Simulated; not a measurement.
System: C₂H₅O₂Si, net charge 0, doublet state. It need not be the lowest isomer of its formula. SMILES: O=C(O[SiH3])[CH2]
Geometry from a B3LYP-D3(BJ)/def2-TZVP optimisation:
```xyz
10

C      2.2595     0.3091    -0.1472
C      0.9285    -0.1489     0.1501
O      0.6733    -1.1012     0.8671
O     -0.0494     0.5784    -0.4435
Si    -1.6640     0.1486    -0.1788
H      3.0923    -0.2200     0.2894
H      2.4224     1.1602    -0.7905
H     -1.9281    -1.2122    -0.6830
H     -2.0041     0.2648     1.2518
H     -2.4062     1.1480    -0.9708
```
Charge 0, spin multiplicity 2.

Atomisation energy built up term by term with the program (kcal/mol; UHF references for open shells; valence terms freeze the core; atomic spin-orbit terms are left out). CBS(X,Y): correlation extrapolated as X^-3; Hartree-Fock from the larger set.

```
term                                            basis  kcal/mol
-----------------------  ----------------------------  --------
Hartree-Fock                              cc-pV(Q+d)Z         ?
CCSD correlation         CBS(cc-pV(T+d)Z,cc-pV(Q+d)Z)    239.71
(T)                      CBS(cc-pV(T+d)Z,cc-pV(Q+d)Z)         ?
core correlation                            cc-pwCVTZ      2.48
scalar relativity (X2C)    cc-pVTZ-DK against cc-pVTZ     -1.50
sum: De                                                       ?
```

### Question
Some entries are withheld; supply them.

### Answer

- Hartree-Fock, kcal/mol: 669.48
- (T), kcal/mol: 17.24
- sum: De, kcal/mol: 927.4
